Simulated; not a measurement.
Reactions of CH9FSi3, SMILES `FC([SiH3])([SiH3])[SiH3]`.

Computed with an electronic-structure code on PBE0-D4/def2-TZVP structures; ΔE is electronic, products minus reactants. CCSD(T)/CBS is the MP2 limit (def2-TZVPP, def2-QZVPP) plus CCSD(T) − MP2 in def2-TZVPP, frozen cores. This one scheme is used for every species, atoms too. No spin–orbit coupling; open shells (•) take unrestricted orbitals. Spin–orbit coupling would lower the free atoms: a little for C, F, Si. One conformer a species, not always the lowest.

| reaction | CCSD(T)/CBS(def2) (kcal/mol) |
| --- | --- |
| `FC([SiH3])([SiH3])[SiH3]` → C• + F• + 9 H• + 3 Si• | 1046.2 |
| `FC([SiH3])([SiH3])[SiH3]` + H₂ → `[SiH3]C([SiH3])[SiH3]` + H–F | ? |
| `FC([SiH3])([SiH3])[SiH3]` + BH₃ → `BC(F)([SiH3])[SiH3]` + SiH₄ | -11.4 |
| `FC([SiH3])([SiH3])[SiH3]` → `C[SiH2][SiH](F)[SiH3]` | -60.4 |
| `FC([SiH3])([SiH3])[SiH3]` → `F[SiH]([SiH3])C[SiH3]` | -64.3 |
| `FC([SiH3])([SiH3])[SiH3]` + NH₃ → `NC(F)([SiH3])[SiH3]` + SiH₄ | 9.3 |
| `FC([SiH3])([SiH3])[SiH3]` → `C[SiH2][SiH2][SiH2]F` | ? |

(1) Fill in the missing values. (An estimate is asked.)

Largest T1 diagnostic: 0.014, for `BC(F)([SiH3])[SiH3]`.

## Answers

(1) The program gave: `FC([SiH3])([SiH3])[SiH3]` + H₂ → `[SiH3]C([SiH3])[SiH3]` + H–F: -40.8 kcal/mol; `FC([SiH3])([SiH3])[SiH3]` → `C[SiH2][SiH2][SiH2]F`: -63.1 kcal/mol.

Wall times of runs on species here: PBE0-D4/def2-TZVP relaxation (12 runs), 0.15 to 83 s each. They ran on 2 to 4 threads of various AMD EPYC, Arm Neoverse and Intel Xeon processors (where recorded), plus one NVIDIA H100 GPU for 4 of the runs. Some shared hosts and GPUs; development build.
